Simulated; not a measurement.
Reaction (formal exchange of groups at a Ga–Ga bond): `[GaH2][GaH2]` + `BCCO` → `B[CH]([GaH2])CO` + `[GaH3]`

Program: an electronic-structure code. Geometries: PBE0-D4/def2-TZVP. ΔE: electronic, gas phase. CCSD(T)/CBS is the MP2 limit (def2-TZVPP, def2-QZVPP) plus CCSD(T) − MP2 in def2-TZVPP, frozen cores. Functionals use def2-TZVPP. B3LYP here is the variant with VWN-RPA as its local correlation; programs differ in this. For Ga outer-core shells are correlated without core-valence functions, which leaves a few kJ/mol of doubt a bond. Scalar relativity is left out up to krypton. One conformer a species, not always the lowest. Close contacts that the SMILES don't draw, and that count in the energies: O···Ga 2.13 Å in `B[CH]([GaH2])CO`.

```tsv
level	ΔE (kcal/mol)	difference from CCSD(T)/CBS
PBE-D4	-6.9	1.7
r2SCAN-D4	-8.7	-0.1
PBE0-D4	-6.8	1.8
B3LYP-D4	-6.0	2.6
ωB97X-V	-7.6	1.0
ωB97M-V	-8.7	-0.1
B2PLYP	-6.7	1.9
PBE	-5.1	3.5
r2SCAN	-8.2	0.4
PBE0	-5.3	3.3
B3LYP	-3.2	5.4
HF/def2-TZVPP	-0.9	7.7
MP2/def2-TZVPP	-12.5	-3.9
SCS-MP2/def2-TZVPP	-10.5	-1.9
CCSD/def2-TZVPP	-8.2	0.4
CCSD(T)/def2-TZVPP	-10.1	-1.5
HF/def2-QZVPP	-0.6	8.0
MP2/def2-QZVPP	-11.5	-2.9
SCS-MP2/def2-QZVPP	-9.6	-1.0
HF/CBS(def2)	-0.5	8.1
MP2/CBS(def2)	-11.0	-2.4
CCSD/CBS(def2)	-6.7	1.9
CCSD(T)/CBS	-8.6	0
```

Largest T1 diagnostic among the species: 0.014.

The D4 term adds −2.9 kcal/mol with B3LYP and −1.5 kcal/mol with PBE0; it sums over pairs of atoms, weighted by their polarisabilities, and B3LYP, whose exchange is more repulsive, gets the larger term. In def2-TZVPP, CCSD(T) changes the Hartree–Fock value by −9.3 kcal/mol (the triples alone add −1.9 kcal/mol) and MP2 changes it by −11.7 kcal/mol.

CCSD(T)/CBS has its own doubt, a few kJ/mol and more with outer-core shells, so smaller differences from it don't rank the levels.

Wall-clock times of runs on species here (4 to 13 atoms): PBE-D4/def2-TZVPP single point (4 runs), 0.8 to 4 s each on 2 threads, plus one NVIDIA H100 GPU for one of the runs; PBE0-D4/def2-TZVP vibrational analysis (3 runs), 14 to 74 s each on 2 threads. They ran on various AMD EPYC, Arm Neoverse and Intel Xeon processors (where recorded). Some hosts and some GPUs were shared, and the program was a development build.
